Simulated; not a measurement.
Effect of the nuclear size on the nobelium ion No+, [Rn] 5f14 7s1. Calculated with a radial shooting solver on a logarithmic mesh with Libxc functionals: Dirac Kohn-Sham, BLYP, spin-unpolarised, spherical densities, finite nucleus; Fermi nuclear charge, rms radius 5.9 fm. The rms radius is varied about that value; shifts are against it.

| rms radius (fm) | total energy shift (eV) | density at nucleus (e/bohr^3) | 1s1/2 shift (meV) | 2s1/2 shift (meV) | 5p1/2 shift (meV) | 6s1/2 shift (meV) | 6p1/2 shift (meV) | 7s1/2 shift (meV) | 7p1/2 (empty) shift (meV) |
|---|---|---|---|---|---|---|---|---|---|
| 4.784 | -343 | 1.688e+07 | -128000 | -24200 | -48.3 | -87.5 | -5.26 | -7.00 | 0.754 |
| 5.4388 | -144 | 1.538e+07 | -53700 | -10100 | -20.4 | -36.7 | -2.22 | -2.94 | 0.315 |
| 5.8989 | 0 | 1.45e+07 | 0.000 | 0.000 | 0.000 | 0.000 | 0.000 | 0.000 | 0.000 |
| 6.4829 | 187 | 1.353e+07 | 69900 | 13200 | 26.6 | 47.7 | 2.91 | 3.82 | -0.409 |
| 7.3205 | 463 | 1.238e+07 | 173000 | 32600 | 66.2 | 118 | 7.24 | 9.44 | -1.01 |

Slopes of the eigenvalues against <r^2> in GHz/fm^2, as finite differences over the two radii next to the reference (eigenvalue slopes, not the field-shift constants of lines): 1s1/2 2400000, 2s1/2 453000, 5p1/2 912, 6s1/2 1640, 6p1/2 99.5, 7s1/2 131, 7p1/2 (empty) -14.1.

Cost: 5 timed runs behind this took 0.23 s of wall time each, on one thread (processor not recorded).
